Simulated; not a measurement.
A nudged elastic band was laid between two geometries of CH8AlPSi (12 atoms, charge 0, multiplicity 1).

Method: RKS PBE0-D4/def2-SVP.

```
movable images  : 5
climbing image  : yes
spring          : 5.0 eV/Å²
optimiser       : quadratic models (default)
start path      : through a guess of the saddle point
force threshold : 0.03 eV/Å
iteration limit : 60
end points      : relaxed
```

Initial state:

```xyz
12
Properties=species:S:1:pos:R:3
C -0.097 2.417 0.012
Si -0.776 0.651 0.000
Al 0.935 -1.103 0.181
P 0.294 -3.317 0.530
H -0.911 3.151 -0.091
H 0.436 2.625 0.952
H 0.610 2.568 -0.818
H -1.769 0.483 1.115
H -1.549 0.425 -1.271
H 2.502 -0.795 0.201
H 1.217 -3.871 -0.410
H -0.816 -3.287 -0.367
```

Final state:

```xyz
12
Properties=species:S:1:pos:R:3
C -0.355 2.479 -0.126
Si -0.287 0.597 0.108
Al 2.005 -0.312 0.853
P 0.680 -2.489 0.189
H -1.376 2.825 -0.346
H -0.006 2.990 0.785
H 0.300 2.788 -0.955
H -1.291 0.225 1.178
H -0.858 -0.037 -1.144
H 1.060 -3.814 0.552
H 0.936 -2.603 -1.205
H -0.730 -2.703 0.144
```

What changes between the two ends?

Bonds broken: Al3–H10. Bonds formed: P4–H10.

Give the energies along the band, and the barrier.

It converged. The highest image is number 3 of 0 to 6, 48.7 kcal/mol above the first end and 19.8 kcal/mol above the last; the last end lies 28.9 kcal/mol above the first. Neighbouring images differ by up to 2.0 eV, so the band resolves the path poorly. A vibrational analysis at the climbing image gives one clearly imaginary mode, 757i cm⁻¹: a first-order saddle point. The orbitals stay closed-shell, which can raise the energy where a bond breaks towards radicals; this wasn't checked here.

| image | path coordinate (Å) | energy (kcal/mol) | Al3–H10 (Å) | P4–H10 (Å) |
| --- | --- | --- | --- | --- |
| 0 | 0.00 | 0.0 | 1.60 | 3.37 |
| 1 | 1.61 | 0.9 | 1.59 | 3.39 |
| 2 | 3.21 | 3.6 | 1.57 | 3.29 |
| 3 | 4.82 | 48.7 | 1.71 | 1.77 |
| 4 | 6.18 | 29.8 | 3.01 | 1.42 |
| 5 | 7.54 | 29.6 | 3.52 | 1.42 |
| 6 | 8.89 | 28.9 | 3.64 | 1.43 |

What is the geometry of the highest image?


```xyz
12
Properties=species:S:1:pos:R:3
C -0.280 2.363 -0.144
Si -0.434 0.499 0.143
Al 1.833 -0.556 0.179
P 0.528 -2.401 -0.384
H -1.272 2.841 -0.128
H 0.341 2.829 0.637
H 0.185 2.572 -1.119
H -1.087 0.275 1.478
H -1.352 -0.063 -0.907
H 1.586 -2.047 0.988
H 0.908 -3.744 -0.113
H -0.878 -2.624 -0.596
```

The band took 28 iterations and roughly 5 core-minutes.

Run time: 2.7 min on 2 threads of AMD EPYC 9R45 96-Core Processor (Zen 5) (shared host), peak memory 0.27 GiB.
